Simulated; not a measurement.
C2H6B2 can be A, `BBC=C`, or B, `BB1CC1`.

Isolated molecules relaxed with PBE0-D4/def2-TZVP; ΔE leaves out vibrations. CCSD(T)/CBS is the MP2 limit (def2-TZVPP, def2-QZVPP) plus CCSD(T) − MP2 in def2-TZVPP, frozen cores. Functionals use def2-TZVPP. One conformer a species, not always the lowest.

(1) Which isomer does CCSD(T)/CBS put lower? Give the gap. (Best estimate.)

(2) Give E(B) − E(A) in kcal/mol with HF/def2-TZVPP, PBE0-D4, B2PLYP, r2SCAN-D4, MP2/def2-TZVPP, CCSD/def2-TZVPP, ωB97M-V. (Best estimate.)

(3) Does the order hold for the free energy at 298.15 K (harmonic terms from PBE0-D4)? (Best estimate.)

Largest T1 diagnostic: 0.014.

Results:

(1) The program gave: A, by 3.7 kcal/mol.

(2) Computed: HF/def2-TZVPP 10.2, PBE0-D4 -2.2, B2PLYP 3.6, r2SCAN-D4 -2.1, MP2/def2-TZVPP 1.8, CCSD/def2-TZVPP 4.5, ωB97M-V 1.0. The order is the other way round with PBE0-D4, r2SCAN-D4.

(3) The calculation gave: Yes: G(B) − G(A) = +5.4 kcal/mol, for one conformer each.

At CCSD(T), def2-SVP lies +0.7 kcal/mol from the extrapolated value and def2-TZVPP +0.6 kcal/mol. Leaving LDA and LC-ωPBE aside and taking each functional with its dispersion term where it has one, the values, not all of them listed here, spread over 7.1 kcal/mol, from PBE-D4 to BHLYP-D4. LDA lies −5.2 kcal/mol from PBE without D4.

Wall-clock times of runs on species here (10 atoms): PBE0-D4/def2-TZVPP single point (2 runs), 2.3 to 2.6 s each; BHLYP-D4/def2-TZVPP single point (2 runs), 2.6 to 2.7 s each; wB97M-V/def2-TZVPP single point (2 runs), 8 to 10 s each; PBE0-D4/def2-TZVP vibrational analysis (2 runs), 1.7 to 1.9 min each. They ran on 2 threads of AMD EPYC 7B13 or Arm Neoverse V1. The hosts were shared with other jobs. The program was a development build.
